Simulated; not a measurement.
The numbers below are computed, except where a source is named.
All-electron atom: Lr30+ in [Xe] 4f14 5d5 (the NIST ground configuration).

Code: a radial shooting solver on a logarithmic mesh with Libxc functionals. Model: non-relativistic Kohn-Sham, PBE, spin-polarised, spherical densities, point nucleus; open shells are filled with parallel spins first (spin-orbit coupling, left out, can overturn this in heavy ions); relativity is left out, which matters for an element this heavy.

Energy parts (eV):
part                       energy
total                  -903030.82
kinetic                 902906.08
electron-nucleus      -2077772.21
Hartree                 285121.39
exchange-correlation    -13286.09

Orbitals (lengths in bohr, moments of r in powers of bohr):
orbital,occ.,eigenvalue (eV),<r^4>,<r>,<1/r>
1s up,1,-127882.8,2.078e-07,0.01467,102.4
1s down,1,-127882.7,2.078e-07,0.01467,102.4
2s up,1,-23408.54,0.00003190,0.06113,24.41
2s down,1,-23406.31,0.00003190,0.06113,24.41
2p up,3,-22759.92,0.00001964,0.05148,24.46
2p down,3,-22758.17,0.00001964,0.05148,24.46
3s up,1,-6751.193,0.0009856,0.1507,9.722
3s down,1,-6750.169,0.0009852,0.1507,9.723
3p up,3,-6426.934,0.0008445,0.1425,9.694
3p down,3,-6425.967,0.0008441,0.1425,9.695
3d up,5,-5822.086,0.0005252,0.1229,9.658
3d down,5,-5820.609,0.0005252,0.1229,9.657
4s up,1,-2405.132,0.01706,0.3134,4.536
4s down,1,-2403.709,0.01701,0.3133,4.537
4p up,3,-2249.180,0.01704,0.3108,4.469
4p down,3,-2247.614,0.01697,0.3106,4.470
4d up,5,-1957.451,0.01643,0.3025,4.341
4d down,5,-1955.517,0.01636,0.3023,4.343
4f up,7,-1550.369,0.01375,0.2811,4.154
4f down,7,-1548.446,0.01365,0.2808,4.157
5s up,1,-1117.902,0.2014,0.5899,2.342
5s down,1,-1108.865,0.2016,0.5897,2.345
5p up,3,-1048.371,0.2184,0.5998,2.282
5p down,3,-1039.341,0.2190,0.5998,2.283
5d up,5,-921.6910,0.2566,0.6195,2.160
5d down,0,-912.7526,0.2582,0.6199,2.160

The highest occupied level is 5d up at -921.69 eV. The spin density at the nucleus is -7.373 e/bohr^3 (1s -0.556, 2s -1.912, 3s -2.456, 4s 0.153, 5s -2.601). For comparison, the ionisation energy in NIST's Atomic Spectra Database is 922 eV (theoretical). In exact Kohn-Sham theory the highest level is minus the ionisation energy, but local and semilocal functionals leave it too shallow, through self-interaction and a potential that decays too fast; potentials with the right tail come closer. Virial ratio -V/T = 2.00014. Spin moment in Bohr magnetons: 5. The electron density at the nucleus is 7.919e+05 e/bohr^3. The density falls to 0.001 e/bohr^3 at r = 1.46 bohr.

Timing: the run behind this took 0.2 s on one thread (processor not recorded).
